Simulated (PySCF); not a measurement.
# Telling isomers of C9H9N apart by NMR

All values are calculated (PySCF 2.14): geometry from GFN2-xTB, GIAO PBE0/pcSseg-1 shieldings. One averaged value for each set of equivalent atoms, non-relativistic, no solvent model, a single conformation.

Referencing at the same level of theory: $^{1}$H and $^{13}$C against TMS. Where no couplings were computed, multiplicities follow the n + 1 count of equivalent neighbours, and m marks all less simple cases (inequivalent or close neighbours, rings, F or P nearby). Shifts are as computed. Against solution values, carbons near 30 ppm lie about +3 ppm off and those near 130 ppm about +5 ppm. Of 1211 compounds with measured shifts, 218 miss one by over three times the rms of a fit or turn the order of signals round; such compounds aren't used in these exercises.

(1) Tabulate the signals of `Cc1ccc2ccccn12`, `N#CCCc1ccccc1` and their relative energies.

(2) What is the quickest way to tell Cc1ccc2ccccn12 from N#CCCc1ccccc1?

Results:

(1) 
| SMILES | carbon types | δC | δH | E rel. (kcal/mol) |
| --- | --- | --- | --- | --- |
| Cc1ccc2ccccn12 | 2×C 6×CH 1×CH3 | 137.5, 125.9, 124.1, 120.8, 120.0, 119.8, 116.5, 104.6, 14.0 | 7.77 (d, 1H), 7.68 (d, 1H), 6.94 (m, 1H), 6.91 (m, 1H), 6.88 (m, 1H), 6.76 (m, 1H), 2.54 (s, 3H) | 0.0 |
| N#CCCc1ccccc1 | 2×C 5×CH 2×CH2 | 143.9, 134.8, 134.6, 133.2, 123.5, 37.0, 22.9 | 7.72 (m, 2H), 7.66 (m, 2H), 7.65 (m, 1H), 2.81 (t, 2H), 2.38 (t, 2H) | 6.9 |

Energies are electronic energies at PBE0/pcSseg-1 on these geometries, without zero-point or thermal terms, each for the one conformer computed, which needn't be the lowest.

(2) Count the carbon signals: 9 against 7. The first has a methyl carbon on an aromatic ring (CH3) at 14.0 ppm, the second an sp3 CH2 on an aromatic ring at 37.0 ppm. Their most deshielded carbons lie at 137.5 and 143.9 ppm.

Time and hardware: of two timed runs behind this (PBE0/pcSseg-1 NMR shielding; inputs of 19 atoms), the shorter took 38 s of wall time and the longer 84 s, on one thread of Arm Neoverse N1 (where recorded). Some hosts were shared, so the times are rough.
